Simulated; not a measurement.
Reactions of GaH5O3Si, SMILES `[OH][Ga]([OH])[O][SiH3]`.

Gas-phase electronic energies from the program, PBE0-D4/def2-TZVP geometries. CBS: MP2 limit from def2 TZ/QZ plus the TZ coupled-cluster correction, frozen cores. This one scheme is used for every species. def2 core potentials past Kr. For Br, Ga, Sn, Y outer-core shells are correlated without core-valence functions, which leaves a few kJ/mol of doubt a bond. Scalar relativity is left out up to krypton. Each species was taken in one conformer, which may not be the lowest.

```json
{"reaction": "`[OH][Ga]([OH])[O][SiH3]` + `CCCS` → `[OH][Ga]([SH])[O][SiH3]` + `CCCO`", "HF/CBS(def2) (kcal/mol)": "-1.2"}
{"reaction": "`[OH][Ga]([OH])[O][SiH3]` + `[CH3][Al]([OH])[OH]` → `[OH][Al]([OH])[SiH3]` + `C[O][Ga]([OH])[OH]`", "HF/CBS(def2) (kcal/mol)": "50.8"}
{"reaction": "`[OH][Ga]([OH])[O][SiH3]` + `[CH3][Sn][Cl]` → `[OH][Ga]([Cl])[O][SiH3]` + `[CH3][Sn][OH]`", "HF/CBS(def2) (kcal/mol)": "5.6"}
{"reaction": "`[OH][Ga]([OH])[O][SiH3]` + `[OH][Y]([OH])[F]` → `[OH][Ga]([F])[O][SiH3]` + `[OH][Y]([OH])[OH]`", "HF/CBS(def2) (kcal/mol)": "7.4"}
{"reaction": "`[OH][Ga]([OH])[O][SiH3]` + `C[SiH](N)O` → `[OH][Ga]([OH])[OH]` + `C[SiH](N)O[SiH3]`", "HF/CBS(def2) (kcal/mol)": "-0.9"}
{"reaction": "`[OH][Ga]([OH])[O][SiH3]` + `COC(C)=O` → `CC(=O)O[SiH3]` + `C[O][Ga]([OH])[OH]`", "HF/CBS(def2) (kcal/mol)": "11.3"}
{"reaction": "`[OH][Ga]([OH])[O][SiH3]` + H₂ → `[OH][GaH][OH]` + silanol", "HF/CBS(def2) (kcal/mol)": "10.2"}
{"reaction": "`[OH][Ga]([OH])[O][SiH3]` + `FCCF` → `[OH][Ga]([OH])[CH2]F` + `FCO[SiH3]`", "HF/CBS(def2) (kcal/mol)": "33.2"}
{"reaction": "`[OH][Ga]([OH])[O][SiH3]` + `C[SiH2]N` → `[CH3][Ga]([OH])[OH]` + `N[SiH2]O[SiH3]`", "HF/CBS(def2) (kcal/mol)": "-13.0"}
{"reaction": "`[OH][Ga]([OH])[O][SiH3]` + `F[Si]Br` → `[OH][Ga]([Br])[O][SiH3]` + `O[Si]F`", "HF/CBS(def2) (kcal/mol)": "-24.3"}
```

(1) Give the CCSD(T)/CBS values in the same order. (Estimate.)

Largest T1 diagnostic: 0.016, for `[CH3][Sn][OH]`.

Answers

(1) Computed: 0.7, 47.8, 3.6, 8.9, -1.8, 9.2, 11.3, 29.0, -14.4, -21.2 kcal/mol.

Wall times of runs on species here (2 to 14 atoms): PBE0-D4/def2-TZVP relaxation (30 runs), 0.15 s to 2.3 min each on 2 to 4 threads, plus one NVIDIA H100 GPU for 5 of the runs; PBE0-D4/def2-TZVP vibrational analysis (24 runs), 0.15 s to 3 min each on 2 to 4 threads, plus one NVIDIA H100 GPU for one of the runs. They ran on various AMD EPYC, Arm Neoverse and Intel Xeon processors (where recorded). Some hosts and some GPUs were shared with other jobs. The program was a development build.
